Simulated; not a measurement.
Reactions of CH$_{3}$BClFZn (`B[CH](Cl)[Zn][F]`).

Computed with an electronic-structure code on PBE0-D4/def2-TZVP structures; ΔE is electronic, products minus reactants. CCSD(T)/CBS adds triple-zeta CCSD(T) − MP2 to the extrapolated MP2 energy (def2 sets, frozen cores). This one scheme is used for every species, atoms too. DFT in def2-TZVPP. B3LYP here is the variant with VWN-RPA as its local correlation; programs differ in this. No spin–orbit coupling; open shells (•) take unrestricted orbitals. Spin–orbit coupling would lower the free atoms: a little for B, C, Cl, F. Elements past krypton have def2 core potentials. Bonds to Br, Ge, I, Zn are less sure, by a few kJ/mol each and by 10 to 20 or more in all where they break to atoms, as the def2 sets lack core-valence functions. Scalar relativity is left out up to krypton. Each species was taken in one conformer, which may not be the lowest. Close contacts that the SMILES don't draw, and that count in the energies: I···B 2.47 Å in `BC(Cl)I`.

```csv
reaction,MP2/CBS(def2) (kJ/mol),HF/CBS(def2) (kJ/mol),B3LYP-D4 (kJ/mol)
`B[CH](Cl)[Zn][F]` + H₂ → `BCCl` + `[F][ZnH]`,13,-50,-6
`B[CH](Cl)[Zn][F]` + `BNC` → `BN(B)C` + `[F][Zn][CH2]Cl`,-53,-75,-52
`B[CH](Cl)[Zn][F]` + `O[SiH3]` → `[F][Zn][O][SiH3]` + `BCCl`,-20,-72,-20
`B[CH](Cl)[Zn][F]` + `C[NH][GeH3]` → `B[N](C)[GeH3]` + `[F][Zn][CH2]Cl`,-112,-120,-115
`B[CH](Cl)[Zn][F]` + HI → `BC(Cl)I` + `[F][ZnH]`,32,55,37
`B[CH](Cl)[Zn][F]` + `C#CBO` → `C#[C][Zn][F]` + `BC(Cl)BO`,3,-17,4
`B[CH](Cl)[Zn][F]` + `N=CF` → `BN=CF` + `[F][Zn][CH2]Cl`,-64,-79,-80
`B[CH](Cl)[Zn][F]` → B• + C• + Cl• + F• + 3 H• + Zn (atom),2641,1873,2526
`B[CH](Cl)[Zn][F]` + HBr → `[F][Zn][Br]` + `BCCl`,-111,-177,-108
`B[CH](Cl)[Zn][F]` + `C[SiH3]` → `BC[SiH3]` + `[F][Zn][CH2]Cl`,28,12,27
```

Give the CCSD(T)/CBS values in the same order. (Best estimate.)

Computed: 4, -51, -23, -112, 39, 2, -63, 2547, -114, 28 kJ/mol.

Largest T1 diagnostic: 0.018, for `[F][ZnH]`.

Wall times of runs on species here (2 to 12 atoms): PBE0-D4/def2-TZVPP single point (22 runs), 0.05 to 4.4 s each on 2 to 4 threads; B3LYP-D4/def2-TZVPP single point (22 runs), 0.1 to 6.5 s each on 2 to 4 threads; PBE0-D4/def2-TZVP relaxation (22 runs), 0.15 to 39 s each on 2 to 4 threads, plus one NVIDIA H100 GPU for one of the runs; PBE0-D4/def2-TZVP vibrational analysis (20 runs), 0.15 s to 2.8 min each on 2 to 4 threads, plus one NVIDIA H100 GPU for one of the runs. They ran on various AMD EPYC, Arm Neoverse and Intel Xeon processors (where recorded). Some hosts and some GPUs were shared, and the program was a development build.
